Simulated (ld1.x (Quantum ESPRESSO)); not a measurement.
Building the TM potential for Th (Z = 90) (PBE, scalar-relativistic).

Input for ld1.x (Quantum ESPRESSO) 7.5:

```
&input
   title='Th', zed=90., rel=1, dft='PBE', iswitch=3,
   config='[Rn] 5f0 6d2 7s1 7p0',
   nld=4, rlderiv=3.75, eminld=-3.0, emaxld=5.0, deld=0.02
 /
 &inputp
   pseudotype=2, tm=.true., lloc=-2, rcloc=1.65,
   nlcc=.true., rcore=1.45,
   file_pseudopw='Th.UPF', file_wfcaegen='ae.wfc', file_wfcncgen='nc.wfc', file_beta='beta', file_chi='chi'
 /
4
7S  1  0   1.00   0.00  1.85  1.85  0.0
7P  2  1   0.00   0.00  3.40  3.40  0.0
6D  3  2   2.00   0.00  3.45  3.45  0.0
5F  4  3   0.00   0.00  2.05  2.05  0.0
 &test
   configts(1)='5f0 6d2 7s1 7p0'
 /
```

Command:

```bash
ld1.x < Th.in > Th.out
```

The program printed (shortened: banner, matrices, multipoles, cross overlaps and the repeated all-electron block are left out):

```
[... start of the log left out ...]

      Local pseudo, rcloc= 1.649 Estimated cut-off energy=    11.49 Ry

      Computing core charge for nlcc:

       r > 1.46 : true rho core
       r < 1.46 : rho core = a sin(br)/r    a=   9.08  b=   1.63

      Integrated core pseudo-charge :  14.67

      Wfc   7S  rcut= 1.869  Using Troullier-Martins method

      Wfc   7P  rcut= 3.405  Using Troullier-Martins method

      Wfc   6D  rcut= 3.491  Using Troullier-Martins method

      Wfc   5F  rcut= 2.065  Using Troullier-Martins method

       Warning: n=1, l=0 expected 0 nodes, found 2
       Setting wfc to zero for this iteration
       (This warning will only be printed once per wavefunction)

     ------------------- End of pseudopotential generation -------------------

     Computing logarithmic derivative in   3.73953

       Warning: n=3, l=2 expected 0 nodes, found 1
       Setting wfc to zero for this iteration
       (This warning will only be printed once per wavefunction)

 %%%%%%%%%%%%%%%%%%%%%%%%%%%%%%%%%%%%%%%%%%%%%%%%%%%%%%%%%%%%%%%%%%%%%%%%%%%%%%
     Error in routine run_pseudo (1):
     Errors in PS-KS equation
 %%%%%%%%%%%%%%%%%%%%%%%%%%%%%%%%%%%%%%%%%%%%%%%%%%%%%%%%%%%%%%%%%%%%%%%%%%%%%%

     stopping ...
```

The run stopped because the pseudo-atom solver did not find the valence states with the expected number of nodes, which is the usual sign of a ghost state.

The run took about 1.2 s on one core of a shared server CPU.
